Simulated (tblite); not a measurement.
C₆H₇N₂ (doublet state).
Structure used (GFN2-xTB), in Å, numbered top down from 1:
```
atom  x, y, z in Å
C1    -1.851    1.722   -0.584
C2    -1.409    0.524   -0.578
C3    -0.506   -0.096    0.581
N4    -1.176   -1.180    1.227
C5     0.739   -0.517   -0.094
C6     1.841    0.239   -0.175
C7     2.976   -0.170   -0.894
N8     3.905   -0.501   -1.481
H9    -1.783    2.605    0.007
H10   -1.632   -0.210   -1.338
H11   -0.321    0.693    1.314
H12   -1.377   -1.943    0.591
H13   -2.027   -0.887    1.689
H14    0.704   -1.473   -0.601
H15    1.910    1.201    0.313
```

All values are computed: GFN2-xTB (tblite) harmonic vibrations without scaling, gas phase. Against measured fundamentals such values can be off by several per cent, at times by over 20. One conformer, not necessarily the lowest. Open shells enter through the occupations alone, without spin polarisation, and single modes of such species can be off by tens of per cent.

Harmonic wavenumbers (cm⁻¹): 53.5, 98.4, 106.1, 127.4, 263.2, 300.7, 305.0, 328.6, 378.1, 466.0, 499.5, 563.2, 626.9, 707.0, 737.2, 778.3, 851.0, 937.2, 963.3, 987.9, 1040.4, 1127.9, 1154.6, 1174.7, 1216.7, 1239.6, 1272.6, 1342.5, 1535.3, 1620.2, 1735.7, 2356.0, 2964.0, 3045.4, 3054.2, 3065.4, 3202.2, 3405.3, 3448.5.

A = 4137, B = 1016, C = 869.3 MHz; mass 107.061 u (most abundant isotopes); point group C1, symmetry number 1; spin multiplicity 2.

Problem. What is the zero-point energy?

Solution. Half the sum of the wavenumbers: 24540 cm⁻¹ = 293.56 kJ/mol.

Problem. What is S at 298.15 K and 1 bar for an ideal gas of classical rigid rotors and harmonic oscillators?

Solution. Translation 167.14, rotation 120.78, vibration 105.63, spin (R ln 2) 5.76: S = 399.3 J/(mol K).

Problem. And Cp and H(298.15 K) − H(0)?

Solution. Cp = 144.69 J/(mol K), of which vibrations give 111.43 (their classical limit is 39 R = 324.3); H(298.15 K) − H(0) = 26.80 kJ/mol without the zero-point energy, 16.89 from vibrations.

Problem. Which modes carry the vibrational entropy at 298.15 K?

Solution. 53.5 cm⁻¹: 19.60; 98.4 cm⁻¹: 14.58; 106.1 cm⁻¹: 13.97; 127.4 cm⁻¹: 12.49; 263.2 cm⁻¹: 6.86; 300.7 cm⁻¹: 5.91 J/(mol K); the other 33 give 32.21 together.

Problem. Blend soft modes into free rotors: weight 1/[1 + (100 cm⁻¹/ν̃)⁴] for the oscillator and the rest for a rotor with moment μB/(μ + B), μ = h/(8π²ν), B = 10⁻⁴⁴ kg m². What vibrational entropy results?

Solution. 98.30 J/(mol K) in place of 105.63, which changes −T·S at 298.15 K by +2.19 kJ/mol.

Problem. What must be added to the electronic energy to get the Gibbs energy at 298.15 K and 1 bar?

Solution. ZPE + [H(298.15 K) − H(0)] − T·S = 293.56 + 26.80 − 119.05 = 201.31 kJ/mol.

Problem. How do the functions run with temperature in this model?

Solution. 
```json
{"T (K)": "150", "S (J/(mol K))": "319.9", "Cp (J/(mol K))": "91.6", "H − H(0) (kJ/mol)": "9.23", "G − H(0) (kJ/mol)": "-38.75", "ln q(vib)": "2.50"}
{"T (K)": "250", "S (J/(mol K))": "375.3", "Cp (J/(mol K))": "128.0", "H − H(0) (kJ/mol)": "20.23", "G − H(0) (kJ/mol)": "-73.60", "ln q(vib)": "4.79"}
{"T (K)": "400", "S (J/(mol K))": "446.4", "Cp (J/(mol K))": "176.3", "H − H(0) (kJ/mol)": "43.20", "G − H(0) (kJ/mol)": "-135.36", "ln q(vib)": "8.20"}
{"T (K)": "600", "S (J/(mol K))": "527.2", "Cp (J/(mol K))": "222.1", "H − H(0) (kJ/mol)": "83.37", "G − H(0) (kJ/mol)": "-232.95", "ln q(vib)": "12.58"}
{"T (K)": "900", "S (J/(mol K))": "626.1", "Cp (J/(mol K))": "264.9", "H − H(0) (kJ/mol)": "156.96", "G − H(0) (kJ/mol)": "-406.51", "ln q(vib)": "18.58"}
```

q(vib) and H(0) count from the zero-point level.

Hindered rotation and anharmonicity are outside this model. Other conformers, if any are populated, would add a mixing term that is left out. The structure is chiral; the term R ln 2 for an equal mix with its mirror image is left out.

Cost: the GFN2-xTB harmonic vibrations run behind this (15 atoms in its input) took 0.34 s of wall time on one thread of Arm Neoverse V2. The host was shared with other jobs, which can slow a run.
